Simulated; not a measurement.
Two structures of C2H4BrCl, singlet, reached by relaxing down either side of one saddle point (PBE0-D4/def2-TZVP). Energies are electronic, without zero-point energy. Computed with an electronic-structure code (basis: def2-TZVPP and def2-QZVPP); correlated methods freeze the cores. Filled d shells of the heavier atoms are correlated. The def2 sets are not built for correlating such inner shells, so the correlated values are less sure here. Extrapolation: Hartree–Fock as exp(−7.88 √X), correlation as X^−2.97. First:

Br1  (-1.996, -0.094, -1.002)
C2  (-0.366, -0.651, -0.113)
H3  (-0.679, -1.235, 0.752)
H4  (0.167, -1.289, -0.814)
C5  (0.478, 0.509, 0.335)
Cl6  (1.183, 1.409, -1.023)
H7  (1.311, 0.135, 0.933)
H8  (-0.099, 1.216, 0.931)
(Å)

Second:

Br1  (-2.785, 1.125, -0.271)
C2  (0.378, -0.919, -0.065)
H3  (-0.006, -1.600, 0.685)
H4  (0.291, -1.198, -1.108)
C5  (0.955, 0.210, 0.315)
Cl6  (1.604, 1.357, -0.783)
H7  (1.061, 0.506, 1.351)
H8  (-1.497, 0.518, -0.125)
(Å)

**Question.** Which bonds change from the first to the second?

**Answer.** C₂H₄BrCl (ClCCBr) → C₂H₃Cl (C=CCl) + HBr; bonds formed: Br1–H8; bonds broken: Br1–C2, C5–H8.

**Question.** Give the saddle point's structure and its height above each. (An estimate is asked for; the value comes from the calculation.)

**Answer.** By the calculation: 2.791 eV above the first and 1.981 eV above the second (CCSD(T) at an estimated basis limit (MP2 extrapolated from triple and quadruple zeta, plus CCSD(T) − MP2 in triple zeta)).
Br1  (-2.354, 0.355, -0.344)
C2  (0.044, -0.784, -0.117)
H3  (-0.388, -1.451, 0.618)
H4  (0.001, -1.075, -1.158)
C5  (0.681, 0.380, 0.294)
Cl6  (1.619, 1.311, -0.821)
H7  (0.946, 0.521, 1.336)
H8  (-0.550, 0.743, 0.191)
(Å)

T1 diagnostic: at most 0.021.

For scale, one of the runs: CCSD(T)/def2-TZVPP, 208 basis functions, launched by `dft run in.yaml --threads 4 --pin off --events-out ev --progress --plain --max-ram 9574MiB`. Time: 94 s of wall clock on 4 CPU threads of a Oxide Virtual Turin-like; the host was shared. Peak host memory: 2.8 GiB.
